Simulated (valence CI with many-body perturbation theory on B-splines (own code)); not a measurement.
# Mt6+: electric-dipole lines

Calculated by valence CI with perturbative core correlation (CI+MBPT): three valence electrons over a frozen Dirac-Fock core [Rn] 5f14, radial functions for each j: 7 s, 7 p, 8 d, 6 f, 4 g, 1 h, with the one-electron correlation potential Σ1 (screened to all orders), the two-electron term Σ2, the three-electron term Σ3, Breit, model QED; selected single and double excitations, second order for the rest (own B-spline code, finite nucleus).

No measured levels were compared; by estimate terms of the open shell hold to 2 to 4 % of their energy, and close levels can change places; different configurations can be misplaced against each other by 1,000 to 8,000 cm⁻¹. The list stops below the first excitations out of the core. The start configuration was taken from a lighter ion of the sequence.

Lines 301 to 350 of 562 in falling wavelength, among levels below 260180 cm⁻¹, chosen from the strongest by gf and those to the six lowest levels. Wavelengths and rates use the calculated energies, so an error of 2000 cm⁻¹ moves a line at 62.24 nm by 1.2 % and its rate by three times that or more. Electric multipoles are in the length gauge, E1 and E2 with the static RPA response of the core. Weak lines are less certain than strong ones. Lines between different terms over intervals too small for the method are left out, as are lines whose strength nearly cancels. Where a level lies close to another of its J and parity, the split of strength between their lines is uncertain. The highest levels of a list are the least certain.

Levels are named by their leading jj configuration (3d3/2^4 stands for four electrons in 3d with j = 3/2), which in mixed levels can hold well under half, so a name can repeat and another be missing. Letters in brackets count levels of one name in rising energy.

```tsv
λ vac (nm)	Upper	Lower	A (s⁻¹)	log gf	Branch %
62.24	(6d5/2^2 7p1/2) J=5/2	(6d3/2 6d5/2^2) J=3/2 [a]	3.18e+08	-0.96	5.7
62.16	(6d3/2 6d5/2 7p1/2) J=7/2 [b]	(6d3/2^2 6d5/2) J=9/2	2.20e+09	0.01	32.9
62.00	(6d3/2 6d5/2 7p3/2) J=5/2 [d]	(6d3/2 6d5/2 7s) J=5/2 [a]	3.62e+08	-0.90	4.2
61.93	(6d5/2^2 7p1/2) J=9/2	(6d3/2 6d5/2^2) J=9/2	1.55e+09	-0.05	27.6
61.76	(6d3/2 6d5/2 7p3/2) J=1/2 [a]	(6d3/2^2 7s) J=1/2	5.37e+08	-1.21	3.9
61.72	(6d3/2 6d5/2 7p1/2) J=5/2 [b]	(6d3/2^2 6d5/2) J=3/2	5.05e+07	-1.76	0.8
61.60	(6d3/2 6d5/2 7p3/2) J=5/2 [c]	(6d5/2^3) J=5/2	3.87e+08	-0.88	2.6
61.57	(6d5/2^2 7p1/2) J=7/2	(6d3/2 6d5/2^2) J=7/2 [a]	2.06e+09	-0.03	31.3
61.52	(6d5/2 7s 7p1/2) J=7/2	(6d3/2 6d5/2 7s) J=5/2 [a]	9.93e+08	-0.35	8.3
61.52	(6d3/2 6d5/2 7p1/2) J=3/2 [b]	(6d3/2^2 6d5/2) J=1/2	3.00e+08	-1.17	4.7
61.49	(6d3/2 6d5/2 7p1/2) J=7/2 [b]	(6d3/2^2 6d5/2) J=7/2	1.99e+09	-0.05	29.7
61.46	(6d5/2^2 7p1/2) J=1/2	(6d3/2 6d5/2^2) J=3/2 [b]	3.12e+09	-0.45	28.1
61.43	(6d3/2 7s 7p1/2) J=3/2 [a]	(6d3/2 6d5/2^2) J=5/2 [b]	1.54e+08	-1.46	2.4
61.42	(6d3/2 6d5/2 7p3/2) J=3/2 [c]	(6d5/2^3) J=5/2	2.03e+08	-1.34	1.6
61.38	(6d3/2 6d5/2 7p1/2) J=3/2 [a]	(6d3/2^2 6d5/2) J=5/2 [a]	1.36e+09	-0.51	28.5
61.34	(6d3/2 6d5/2 7p3/2) J=5/2 [b]	(6d3/2 6d5/2^2) J=3/2 [c]	1.61e+08	-1.26	1.2
61.08	(6d3/2^2 7p3/2) J=3/2 [a]	(6d3/2 6d5/2^2) J=1/2	6.76e+07	-1.82	0.5
61.02	(6d3/2^2 7p3/2) J=3/2 [a]	(6d3/2 6d5/2^2) J=3/2 [a]	8.22e+08	-0.74	6.3
61.02	(6d3/2 6d5/2 7p3/2) J=5/2 [d]	(6d5/2^3) J=5/2	3.59e+08	-0.92	4.1
60.92	(6d3/2 7s 7p1/2) J=1/2	(6d3/2^2 7s) J=3/2	4.79e+09	-0.27	55.1
60.80	(6d3/2^2 7p3/2) J=3/2 [b]	(6d3/2^2 7s) J=5/2	3.52e+09	-0.11	22.5
60.79	(6d3/2 7s 7p1/2) J=5/2	(6d3/2^2 7s) J=3/2	8.85e+08	-0.53	12.4
60.76	(6d5/2^2 7p1/2) J=9/2	(6d3/2 6d5/2^2) J=7/2 [a]	2.52e+08	-0.86	4.5
60.76	(6d3/2^2 7p3/2) J=3/2 [b]	(6d3/2 6d5/2^2) J=3/2 [b]	7.75e+07	-1.77	0.5
60.59	(6d3/2^2 7p3/2) J=1/2	(6d3/2 6d5/2^2) J=3/2 [a]	4.00e+08	-1.36	3.1
60.54	(6d5/2^2 7p1/2) J=7/2	(6d3/2^2 6d5/2) J=5/2 [b]	9.42e+07	-1.38	1.4
60.49	(6d3/2^2 7p3/2) J=5/2	(6d3/2 6d5/2^2) J=3/2 [a]	4.48e+08	-0.83	3.3
60.48	(6d3/2 6d5/2 7p3/2) J=9/2 [a]	(6d5/2^3) J=9/2	3.99e+07	-1.66	0.4
60.34	(6d3/2 7s 7p1/2) J=3/2 [b]	(6d3/2^2 7s) J=3/2	8.20e+07	-1.75	1.1
60.33	(6d3/2 6d5/2 7p3/2) J=5/2 [c]	(6d3/2 6d5/2 7s) J=7/2 [a]	1.87e+09	-0.21	12.6
60.26	(6d3/2 6d5/2 7p1/2) J=3/2 [b]	(6d3/2^2 6d5/2) J=3/2	1.64e+09	-0.45	25.8
60.24	(6d3/2 6d5/2 7p3/2) J=7/2 [a]	(6d5/2^3) J=9/2	8.67e+07	-1.42	0.7
60.07	(6d3/2 7s 7p1/2) J=5/2	(6d3/2 6d5/2^2) J=7/2 [b]	1.32e+08	-1.37	1.9
60.06	(6d5/2^2 7p1/2) J=5/2	(6d3/2 6d5/2^2) J=7/2 [a]	8.07e+08	-0.58	14.4
59.82	(6d3/2 6d5/2 7p1/2) J=5/2 [b]	(6d3/2^2 6d5/2) J=5/2 [a]	1.53e+09	-0.31	23.8
59.77	(6d3/2 6d5/2 7p3/2) J=5/2 [d]	(6d3/2 6d5/2 7s) J=7/2 [a]	1.51e+08	-1.31	1.7
59.69	(6d3/2^2 7p1/2) J=1/2	(6d3/2^3) J=3/2	4.16e+09	-0.35	76.5
59.49	(6d3/2 6d5/2 7p3/2) J=7/2 [a]	(6d3/2^2 7s) J=5/2	3.70e+08	-0.80	2.8
59.33	(6d5/2 7s 7p1/2) J=7/2	(6d3/2 6d5/2 7s) J=7/2 [a]	3.62e+09	0.18	30.3
59.31	(6d3/2 6d5/2 7p3/2) J=5/2 [d]	(6d3/2 6d5/2^2) J=3/2 [c]	2.37e+08	-1.13	2.7
59.29	(6d3/2 6d5/2 7p3/2) J=5/2 [a]	(6d3/2^2 7s) J=5/2	7.23e+08	-0.64	5.0
59.25	(6d3/2 6d5/2 7p3/2) J=5/2 [a]	(6d3/2 6d5/2^2) J=3/2 [b]	1.31e+08	-1.38	0.9
59.15	(6d3/2^2 7p3/2) J=7/2	(6d3/2 6d5/2^2) J=9/2	1.66e+08	-1.16	1.1
59.13	(6d3/2 6d5/2 7p3/2) J=1/2 [b]	(6d3/2 6d5/2^2) J=3/2 [c]	9.70e+08	-0.99	9.6
58.96	(6d5/2^2 7p1/2) J=1/2	(6d3/2^2 7s) J=3/2	4.76e+09	-0.30	42.9
58.92	(6d3/2 7s 7p1/2) J=3/2 [a]	(6d3/2 6d5/2^2) J=1/2	1.20e+08	-1.60	1.9
58.87	(6d3/2 7s 7p1/2) J=3/2 [a]	(6d3/2 6d5/2^2) J=3/2 [a]	2.85e+08	-1.23	4.4
58.78	(6d3/2 6d5/2 7p1/2) J=7/2 [b]	(6d3/2^2 6d5/2) J=5/2 [a]	3.98e+07	-1.78	0.6
58.59	(6d3/2 6d5/2 7p3/2) J=3/2 [a]	(6d3/2^2 7s) J=5/2	2.09e+08	-1.37	1.6
58.49	(6d3/2 7s 7p1/2) J=5/2	(6d3/2 6d5/2^2) J=5/2 [b]	1.23e+09	-0.42	17.2
```

The run behind this needed 98 s (wall time) on one thread of Arm Neoverse V1. The host was shared with other jobs.
